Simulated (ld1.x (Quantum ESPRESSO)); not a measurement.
## Li (Z = 3): RRKJ pseudisation with PBE, scalar-relativistic reference atom.

The input file (ld1.x (Quantum ESPRESSO) 7.5):

```
&input
   title='Li', zed=3., rel=1, dft='PBE', iswitch=3,
   config='[He] 2s1 2p0',
   nld=2, rlderiv=4.55, eminld=-6.0, emaxld=5.0, deld=0.02
 /
 &inputp
   pseudotype=2, tm=.false., rho0=0.001, lloc=0,
   nlcc=.false.,
   file_pseudopw='Li.UPF', file_wfcaegen='ae.wfc', file_wfcncgen='nc.wfc', file_beta='beta', file_chi='chi'
 /
2
2P  2  1   0.00   0.00  4.20  4.20  0.0
1S  1  0   2.00   0.00  0.70  0.70  0.0
 &test
   configts(1)='1s2 2s1 2p0'
 /
```

Command:

```bash
ld1.x < Li.in > Li.out
```

Output (shortened: banner, matrices, multipoles, cross overlaps and the repeated all-electron block are left out):

```
Program LD1 v.7.5
     --------------------------- All-electron run ----------------------------

     Li
     scalar relativistic calculation

     atomic number is  3.00
     dft =PBE   lsd =0 sic =0 latt =0  beta=0.20 tr2=1.0E-14
     Exchange-correlation= PBE
                           (   1   4   3   4   0   0   0)
     mesh =1017 r(mesh) =  99.62247 a.u. xmin = -7.00 dx = 0.01250
     1 Ry =  13.60569312 eV, c = 137.03599908

     n l     nl                  e(Ry)          e(Ha)          e(eV)
     1 0     1S 1( 2.00)        -3.8112        -1.9056       -51.8546
     2 0     2S 1( 1.00)        -0.2113        -0.1056        -2.8742
     2 1     2P 1( 0.00)        -0.0801        -0.0401        -1.0900

     final scf error:  2.8E-15 reached in  30 iterations

     Etot =     -14.904546 Ry,      -7.452273 Ha,    -202.786677 eV

     Ekin =      14.808355 Ry,       7.404177 Ha,     201.477929 eV
     Encl =     -34.203215 Ry,     -17.101608 Ha,    -465.358450 eV
     Eh   =       8.064463 Ry,       4.032231 Ha,     109.722603 eV
     Exc  =      -3.574148 Ry,      -1.787074 Ha,     -48.628759 eV

     normalization and overlap integrals

     s(1S/1S) =  1.000000  <r> =   0.5819  <r2> =    0.4657  r(max) =   0.3593
     s(2S/2S) =  1.000000  <r> =   3.9071  <r2> =   18.2004  r(max) =   3.1233
     s(2P/2P) =  1.000000  <r> =   5.0407  <r2> =   31.4579  r(max) =   3.8148

     ------------------------ End of All-electron run ------------------------

     --------------------- Generating NC pseudopotential ---------------------

      Generating local pot.: lloc=0, matching radius rcloc =   0.7000

      Wfc   2P  rcut= 4.164  Estimated cut-off energy=       10.05 Ry
      This function has    0 nodes for 0 < r <    4.164

     ------------------- End of pseudopotential generation -------------------

     Computing logarithmic derivative in   4.57294
     Computing logarithmic derivative in   4.57294
     Computing the partial wave expansion
       no projector for channel:   0
     R is outside the sphere for l=    1 j= 0.00

     ---------------------- Testing the pseudopotential ----------------------

     Li
     scalar relativistic calculation

     atomic number is  3.00   valence charge is  3.00
     dft =PBE   lsd =0 sic =0 latt =0  beta=0.20 tr2=1.0E-14
     mesh =1017 r(mesh) =  99.62247 xmin = -7.00 dx = 0.01250

     n l     nl             e AE (Ry)        e PS (Ry)    De AE-PS (Ry)
     1 0     1S   1( 2.00)       -3.81124       -3.81128        0.00004
     2 0     2S   1( 1.00)       -0.21125       -0.21032       -0.00093
     2 1     2P   1( 0.00)       -0.08011       -0.08011        0.00000

     eps = 9.8E-15  iter = 21

     Etot =     -14.904546 Ry,      -7.452273 Ha,    -202.786677 eV
     Etotps =   -14.811700 Ry,      -7.405850 Ha,    -201.523445 eV

     Ekin =      13.392237 Ry,       6.696119 Ha,     182.210668 eV
     Encl =     -32.657368 Ry,     -16.328684 Ha,    -444.326131 eV
     Ehrt =       7.960079 Ry,       3.980039 Ha,     108.302390 eV
     Ecxc =      -3.506648 Ry,      -1.753324 Ha,     -47.710373 eV

     ---------------------- End of pseudopotential test ----------------------
```

Generation and configuration tests took about 1.5 s on one core of a shared server CPU.

Transferability test of the new file with ld1.x, input:

```
&input
   title='Li', zed=3., rel=1, dft='PBE', iswitch=2,
   config='[He] 2s1 2p0'
 /
 &test
   file_pseudo='Li.UPF', nconf=5,
   configts(1)='1s2 2s1 2p0',
   configts(2)='1s2 2s0 2p0',
   configts(3)='1s2 2s0.5 2p0',
   configts(4)='1s2 2s0 2p1',
   configts(5)='1s1 2s1 2p0'
 /
```

```bash
ld1.x < Li.test.in > Li.test.out
```

Pseudopotential blocks of its output, shortened (energy terms left out; the distinct warnings before each block abridged to one line each):

```
     ---------------------- Testing the pseudopotential ----------------------

     n l     nl             e AE (Ry)        e PS (Ry)    De AE-PS (Ry)
     1 0     1S   1( 2.00)       -3.81124       -3.81128        0.00004
     2 0     2S   1( 1.00)       -0.21125       -0.21032       -0.00093
     2 1     2P   1( 0.00)       -0.08011       -0.08011        0.00000

     eps = 3.6E-15  iter = 19

     Etot =     -14.904546 Ry,      -7.452273 Ha,    -202.786677 eV
     Etotps =   -14.811700 Ry,      -7.405850 Ha,    -201.523444 eV

     ---------------------- End of pseudopotential test ----------------------

          Warning: n=2, l=1 expected 0 nodes, found 1
     ---------------------- Testing the pseudopotential ----------------------

     n l     nl             e AE (Ry)        e PS (Ry)    De AE-PS (Ry)
     1 0     1S   1( 2.00)       -4.44039       -4.43725       -0.00314
     2 0     2S   1( 0.00)       -0.49921       -0.49641       -0.00280
     2 1     2P   1( 0.00)       -0.34903       -0.40907        0.06004  !

     eps = 8.3E-16  iter = 17

     Etot =     -14.515244 Ry,      -7.257622 Ha,    -197.489959 eV
     Etotps =   -14.424000 Ry,      -7.212000 Ha,    -196.248521 eV
     dEtot_ae =       0.389302 Ry
     dEtot_ps =       0.387700 Ry,   Delta E=       0.001602 Ry

     ---------------------- End of pseudopotential test ----------------------

          ---------------------- Testing the pseudopotential ----------------------

     n l     nl             e AE (Ry)        e PS (Ry)    De AE-PS (Ry)
     1 0     1S   1( 2.00)       -4.09819       -4.09700       -0.00119
     2 0     2S   1( 0.50)       -0.39271       -0.39119       -0.00152
     2 1     2P   1( 0.00)       -0.24582       -0.24486       -0.00096

     eps = 6.3E-15  iter = 14

     Etot =     -14.753971 Ry,      -7.376985 Ha,    -200.738001 eV
     Etotps =   -14.661729 Ry,      -7.330864 Ha,    -199.482979 eV
     dEtot_ae =       0.150575 Ry
     dEtot_ps =       0.149971 Ry,   Delta E=       0.000603 Ry

     ---------------------- End of pseudopotential test ----------------------

          ---------------------- Testing the pseudopotential ----------------------

     n l     nl             e AE (Ry)        e PS (Ry)    De AE-PS (Ry)
     1 0     1S   1( 2.00)       -3.92186       -3.91972       -0.00215
     2 0     2S   1( 0.00)       -0.24600       -0.24478       -0.00122
     2 1     2P   1( 1.00)       -0.11492       -0.11440       -0.00052

     eps = 9.9E-16  iter = 16

     Etot =     -14.773194 Ry,      -7.386597 Ha,    -200.999544 eV
     Etotps =   -14.680894 Ry,      -7.340447 Ha,    -199.743739 eV
     dEtot_ae =       0.131352 Ry
     dEtot_ps =       0.130806 Ry,   Delta E=       0.000546 Ry

     ---------------------- End of pseudopotential test ----------------------

          ---------------------- Testing the pseudopotential ----------------------

     n l     nl             e AE (Ry)        e PS (Ry)    De AE-PS (Ry)
     1 0     1S   1( 1.00)       -6.31951       -6.29639       -0.02313  !
     2 0     2S   1( 1.00)       -0.91143       -0.90493       -0.00650  !
     2 1     2P   1( 0.00)       -0.74328       -0.74328        0.00000

     eps = 5.7E-15  iter = 21

     Etot =      -9.876674 Ry,      -4.938337 Ha,    -134.378989 eV
     Etotps =    -9.792380 Ry,      -4.896190 Ha,    -133.232119 eV
     dEtot_ae =       5.027872 Ry
     dEtot_ps =       5.019320 Ry,   Delta E=       0.008553 Ry

     ---------------------- End of pseudopotential test ----------------------
```
